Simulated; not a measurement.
Species: At V. Configuration: [Hg] 6p1.

Calculated with a radial shooting solver on a logarithmic mesh with Libxc functionals: Dirac Kohn-Sham, exchange-only PBE, spin-unpolarised, spherical densities, finite nucleus; open shells fill j = l - 1/2 first; Fermi nuclear charge, rms radius 5.5391 fm.

Energy parts (hartree):
part                   energy
total             -22911.0848
kinetic            27017.0478
electron-nucleus  -58148.4144
Hartree             8629.4657
exchange            -409.1839

Orbitals (lengths in bohr, moments of r in powers of bohr):
orbital  occ.  eigenvalue (hartree)      <r^2>       <r^4>  small-component weight
1s1/2       2             -3517.416  0.0003254   2.957e-07                1.06e-01
2s1/2       2             -638.3461   0.004856  0.00004170                2.46e-02
2p1/2       2             -614.2719   0.003395  0.00002434                2.48e-02
2p3/2       4             -518.7289   0.004571  0.00004101                2.15e-02
3s1/2       2             -156.8425    0.03142    0.001496                8.34e-03
3p1/2       2             -145.8610    0.02844    0.001286                8.30e-03
3p3/2       4             -124.3236    0.03470    0.001886                7.36e-03
3d3/2       4             -106.3228    0.02632    0.001222                7.25e-03
3d5/2       6             -101.7928    0.02801    0.001368                7.00e-03
4s1/2       2             -38.05817     0.1490     0.03197                2.92e-03
4p1/2       2             -33.22577     0.1503     0.03331                2.82e-03
4p3/2       4             -27.84628     0.1803     0.04775                2.46e-03
4d3/2       4             -19.98341     0.1847     0.05336                2.26e-03
4d5/2       6             -18.98005     0.1948     0.05925                2.17e-03
4f5/2       6              -8.73307     0.2044     0.07878                1.81e-03
4f7/2       8              -8.49430     0.2101     0.08322                1.78e-03
5s1/2       2              -8.29698     0.6971      0.6916                8.36e-04
5p1/2       2              -6.56715     0.7828      0.8923                7.48e-04
5p3/2       4              -5.46835     0.9504       1.319                6.31e-04
5d3/2       4              -2.99728      1.363       2.929                4.48e-04
5d5/2       6              -2.85090      1.450       3.323                4.23e-04
6s1/2       2              -2.06736      3.716       19.69                1.78e-04
6p1/2       1              -1.62276      4.744       32.53                1.39e-04
6p3/2       0              -1.45712      5.701       46.53                1.18e-04

The highest occupied level is 6p1/2 at -44.158 eV. Summed over all electrons, <r^2> = 39.79 bohr^2, which gives a Langevin (diamagnetic) susceptibility term of -31.5 x 10^-6 cm^3/mol. For comparison, the ionisation energy in NIST's Atomic Spectra Database is 50.390 eV (semi-empirical). In exact Kohn-Sham theory the highest level is minus the ionisation energy, but local and semilocal functionals leave it too shallow, through self-interaction and a potential that decays too fast; potentials with the right tail come closer. The density falls to 0.001 e/bohr^3 at r = 3.43 bohr.

Beside tabulated values, note that spin-unpolarised runs miss the spin-polarisation part of the exchange energy of open shells.

Cost: the calculation behind this needed 0.18 s (wall time) on one thread (processor not recorded).
